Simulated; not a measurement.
Spin states of OsH4, started square planar. Each multiplicity (1, 3, 5) was relaxed separately, from its own PBE0/def2-TZVP with def2 ECPs geometry; that of the singlet:

```xyz
5

Os     0.0364     0.0366    -0.7177
H      1.2669    -0.0090     0.2442
H     -0.0115     1.2669     0.2444
H     -1.2851    -0.0094     0.1146
H     -0.0065    -1.2851     0.1145
```

Charge 0. Energies are electronic, without zero-point terms. Only these multiplicities were tried. The multiplicity alone is fixed; the spatial state is the one that the search reached.

Results with CCSD(T)/def2-TZVP with def2 ECPs (unrestricted):

```
state    ΔE (kcal/mol)  <S²> of the reference  point group                                                           bonding                  Hessian
-------  -------------  ---------------------  -----------  ----------------------------------------------------------------  -----------------------
singlet            0.0                   0.00          C4v  same bonds, four-coordinate with largest angles of 110° and 110°                  minimum
triplet           19.9                   2.06           Cs  same bonds, four-coordinate with largest angles of 143° and 124°  not tested (no Hessian)
quintet           38.5                   6.05           Cs  same bonds, four-coordinate with largest angles of 143° and 139°  not tested (no Hessian)
```

- singlet: distances Os1–H2 1.569 Å, Os1–H3 1.569 Å, Os1–H4 1.569 Å, Os1–H5 1.569 Å; angles at Os1 71, 71, 71, 71, 110, 110°.
- triplet: distances Os1–H2 1.662 Å, Os1–H3 1.662 Å, Os1–H4 1.583 Å, Os1–H5 1.583 Å; angles at Os1 59, 67, 67, 124, 124, 143°.
- quintet: distances Os1–H2 1.678 Å, Os1–H3 1.669 Å, Os1–H4 1.645 Å, Os1–H5 1.669 Å; angles at Os1 70, 70, 109, 109, 139, 143°.

Frozen orbitals beyond the core potentials: 0. Spin–orbit coupling is left out, which matters for heavy atoms.
